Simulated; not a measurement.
H$_{6}$BP, charge -1, doublet, geometry from GFN2-xTB (a state made from the parent by changing its charge; the spin is typed, not shown lowest) (a gas-phase anion, which may not be bound at this level); MP2/pc-2.

Here is a job for the program.
Input:
```yaml
crystal:
  periodic: [false, false, false]
  atoms:
    - {symbol: B, position_ang: [0.35909216, 1.09257942, 0.70970848]}
    - {symbol: H, position_ang: [1.49703076, 1.00453310, 1.10338850]}
    - {symbol: H, position_ang: [0.22457171, 2.01491813, -0.05794338]}
    - {symbol: H, position_ang: [-0.42616556, 1.12852138, 1.62641707]}
    - {symbol: P, position_ang: [-0.08671258, -0.51571334, -0.30530131]}
    - {symbol: H, position_ang: [0.26564299, -0.11885667, -1.73906866]}
    - {symbol: H, position_ang: [-1.41769812, -0.31239072, -0.67780275]}
    - {symbol: H, position_ang: [-0.63815387, -1.44392229, 0.77598649]}
basis:
  gaussian:
    orbitals: pc-2.json
total_charge: -1
magnetization: {spin_polarized: true, initial_magnetization: 1}
correlation: {method: mp2}
```
The basis file holds pc-2 in the JSON format of the Basis Set Exchange.

Task: Predict the main parts of the log of this run.

Result: 
```
Functional definition: HF
854 factors; integrals over basis functions are off by at most 1.1e-3 eV
mean field evaluation 1: about -10034.9354 eV, gradient 1.3e1 eV
mean field evaluation 2: about -10034.9567 eV, gradient 1.3e1 eV
mean field evaluation 4: about -10036.7166 eV, gradient 1.9e0 eV
mean field evaluation 8: about -10036.7838 eV, gradient 3.5e-3 eV
mean field -10036.78377605 eV, -368.8450005934 hartree, gradient 1.4e-6 eV, S^2 0.775886; 0 other end points of the search recorded, 0 dependent functions left out
6 core orbitals not correlated
reference -10036.78377605 eV, -368.8450005934 hartree; 8, 7 occupied and 134, 135 virtual orbitals, 854 factors
second order -8.65850887 eV of doubles, -0.00000000 eV of singles
Total energy: -10045.44228492 eV, -369.1631949255 hartree
```
